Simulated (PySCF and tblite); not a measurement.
Values are calculated unless marked as measured or tabulated.
3 regioisomers of C₉H₉F:

| isomer | SMILES |
| --- | --- |
| A | [F:1][CH2:2][c:3]1[cH:4][cH:5][c:6]2[c:7]([cH:8]1)[CH2:9][CH2:10]2 |
| B | [F:1][CH2:2][c:3]1[cH:4][cH:5][cH:6][c:7]2[c:8]1[CH2:9][CH2:10]2 |
| C | [F:1][CH2:2][C@@H:3]1[CH2:4][c:5]2[cH:6][cH:7][cH:8][cH:9][c:10]21 |

Protocol: conformer search, at most 4 conformers an isomer, GFN2-xTB geometries, energies PBE0/pcSseg-1 (D3(BJ) added where defined), weights at 298.15 K with GFN2-xTB thermal terms. Programs: PySCF with density fitting and tblite.

(1) Rank the isomers by free energy at 298.15 K.

The minima are those of GFN2-xTB; planar forms about aryl–S or allylic bonds may be saddles in DFT.

Answers

(1) 
| isomer | ΔG (kcal/mol) | ΔE, lowest conformer | conformers | largest weight % | rms dipole (D) |
| --- | --- | --- | --- | --- | --- |
| C | 0.0 | 0.0 | 3 | 52 | 1.67 |
| B | 0.3 | 0.9 | 2 | 55 | 1.75 |
| A | 0.9 | 1.5 | 2 | 69 | 1.81 |

ΔG is for one enantiomer.

The run behind this (19 atoms in its input) took 5.2 min of wall time on one thread of AMD EPYC 7B13, with a peak memory of 1.1 GiB. The host was shared with other jobs, which can slow a run.
